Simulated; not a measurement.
An input meant for [GaClH3]- (GaH₃Cl⁻) (charge -1, singlet).

```yaml
crystal:
  periodic: [false, false, false]
  atoms:
    - {symbol: Ga, position_ang: [-0.001334, 0.002087, -0.214870]}
    - {symbol: Cl, position_ang: [0.012809, -0.020275, 2.120681]}
    - {symbol: H, position_ang: [1.553079, 0.010815, -0.644773]}
    - {symbol: H, position_ang: [-0.786432, 1.352111, -0.617504]}
    - {symbol: H, position_ang: [-0.778111, -1.344737, -0.643534]}
basis:
  gaussian: {orbitals: def2-mTZVPP}
total_charge: 3
hamiltonian: {xc: {name: r2SCAN50}}
output: {forces: true}
```

```sh
$ dft run in.yaml --threads 4 --pin off --events-out ev --progress --plain --max-ram 3916MiB
```

Output, abridged:

```
Functional definition: r2SCAN50
723 factors; integrals over basis functions are off by at most 5.8e-4 eV
mean field evaluation 1: about -64865.5096 eV, gradient 7.4e1 eV
mean field evaluation 2: about -64772.1429 eV, gradient 1.4e2 eV
mean field evaluation 4: about -64888.8061 eV, gradient 1.3e1 eV
mean field evaluation 8: about -64889.2248 eV, gradient 8.2e-1 eV
mean field evaluation 16: about -64889.2408 eV, gradient 7.7e-4 eV
mean field evaluation 32: about -64888.3781 eV, gradient 1.4e1 eV
mean field -64889.24083483 eV, -2384.6356171729 hartree, gradient 2.9e-6 eV, S^2 0.000000; 4 other end points of the search recorded, 0 dependent functions left out
reference -64889.24084093 eV, -2384.6356173970 hartree; 24, 24 occupied and 54, 54 virtual orbitals, 723 factors
Total energy: -64889.24084093 eV, -2384.6356173970 hartree
Atom 0 at    -0.001334     0.002087    -0.214870 Å, force     0.022568    -0.039333     4.514562 eV/Å
Atom 1 at     0.012809    -0.020275     2.120681 Å, force    -0.014622     0.022180    -2.216573 eV/Å
Atom 2 at     1.553079     0.010815    -0.644773 Å, force     2.648462     0.012739    -0.784399 eV/Å
Atom 3 at    -0.786432     1.352111    -0.617504 Å, force    -1.336231     2.300679    -0.733055 eV/Å
Atom 4 at    -0.778111    -1.344737    -0.643534 Å, force    -1.320177    -2.296266    -0.780535 eV/Å
Dipole moment:    -0.004544     0.007550    -0.827556 e Å
```

What is wrong with this run?

The charge is far from what the species holds (3 typed, -1 meant). Self-consistency was reached. The result belongs to that input, not to the species as meant.

Time and hardware: the calculation behind this (5 atoms in its input) took 4.1 s of wall time on 4 threads of Intel Xeon at 2.7 GHz. The host was shared, so the time is rough. The program was a development build.
